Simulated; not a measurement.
B3LYP has the VWN-RPA correlation part, as in Gaussian. 

C32 fullerene with 15 fused pentagon pairs (ring spiral 1 2 3 5 7 9 10 12 14 16 17 18) `c12c3c4c5c1c1c6c2c2c3c3c7c8c9c%10c%11c%12c%13c%10c%10c9c3c4c%10c5c%13c1c%12c6c(c%118)c27` (charge 0, multiplicity 1)

These are B3LYP-D3(BJ)/def2-SVP // GFN2-xTB in values and carry that method's errors.

```
Item                                                            Result
--------------------------------------  ------------------------------
HOMO                                                          -6.48 eV
dipole moment                                                   0.00 D
LUMO                                                          -4.05 eV
HOMO–LUMO gap                                                  2.44 eV
vertical ionisation energy (Delta-SCF)                         7.98 eV
vertical electron affinity (Delta-SCF)                         2.58 eV
total energy                                              -33146.53 eV
cost                                    around 60 core-minutes (rough)
```

```xyz
32

C      2.8313    -0.0032    -0.0028
C      2.3537    -0.6263    -1.2075
C      1.6893    -1.8261    -0.8117
C      1.6467    -1.8633     0.6795
C      2.3559    -0.7346     1.1404
C      1.6944     0.2086     1.9831
C      1.6512     1.5187     1.2699
C      2.3572     1.3528     0.0602
C      1.6929     1.6117    -1.1764
C      1.6467     0.3389    -1.9543
C      0.3115     0.1183    -2.3931
C     -0.4216     1.3236    -2.0512
C     -1.6923     1.2965    -1.5175
C     -2.3569     0.0440    -1.3540
C     -2.8313     0.0032     0.0028
C     -2.3536     1.1567     0.7162
C     -1.6896     0.6702     1.8824
C     -1.6474    -0.8196     1.8056
C     -2.3564    -1.1926     0.6448
C     -1.6948    -1.9610    -0.3599
C     -1.6511    -1.1497    -1.6118
C     -0.3172    -1.1411    -2.1060
C      0.4174    -2.0806    -1.2784
C     -0.4240    -2.4379    -0.1196
C      0.3124    -2.1319     1.0933
C     -0.3132    -1.2530     2.0420
C      0.4234    -0.0672     2.4400
C     -0.4177     1.1157     2.1721
C      0.3174     2.0125     1.2988
C     -0.3110     2.3952     0.0649
C     -1.6462     1.9749    -0.1890
C      0.4224     2.1463    -1.1628
```
